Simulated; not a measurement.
Results at the PBE0-D4/def2-TZVP geometry: HOMO energy (ωB97M-V/def2-TZVPP) -10.63 eV; LUMO energy (B3LYP/def2-TZVPP) -1.11 eV; zero-point energy (PBE0-D4/def2-TZVP) 160.0 kJ/mol.

Each molecule was computed in one conformer, which needn't be the lowest.

Q: Which molecule gave them?
A. `CO[Si](C#N)(C#N)C#N`
B. `CO[Si](O)(O)O`
C. `C=C[Si](O)(Cl)Cl`
D. `F[Si](S)(S)S`

A: C. The others give `F[Si](S)(S)S`: -10.20, -0.30, 86.5; `CO[Si](O)(O)O`: -10.73, 0.04, 226.8; `CO[Si](C#N)(C#N)C#N`: -12.59, -2.91, 181.4.

B3LYP here is the variant with VWN-RPA as its local correlation; programs differ in this.

Wall-clock times of runs on species here: PBE0-D4/def2-TZVP vibrational analysis (4 runs), 77 s to 3.2 min each. They ran on 2 to 4 threads of AMD EPYC 7R13 or Arm Neoverse V2 (where recorded), plus one NVIDIA H100 GPU for 2 of the runs. Some shared hosts and GPUs; development build.
